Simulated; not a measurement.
Cu+, 28 electrons, occupied as [Ar] 3d9 4s1 (not the ground configuration). Method: Dirac Kohn-Sham, PBE, spin-unpolarised, spherical densities, point nucleus; open shells are shared between the two j in proportion to 2j + 1; computed with a radial shooting solver on a logarithmic mesh with Libxc functionals.

Spin-orbit splittings of the eigenvalues, e(l+1/2) - e(l-1/2), with zeta = 2 splitting/(2l+1) and mean radii in bohr:

| shell | occ. | splitting (eV) | zeta (eV) | <r> j=l-1/2 | <r> j=l+1/2 |
|---|---|---|---|---|---|
| 2p | 6 | 20.49 | 13.66 | 0.2041 | 0.2075 |
| 3p | 6 | 2.606 | 1.737 | 0.7378 | 0.7482 |
| 3d | 9 | 0.2963 | 0.1185 | 0.9371 | 0.9442 |
| 4p | 0 | 0.1118 | 0.07453 | 3.192 | 3.229 |

The calculation behind this needed 0.13 s on one thread (processor not recorded).
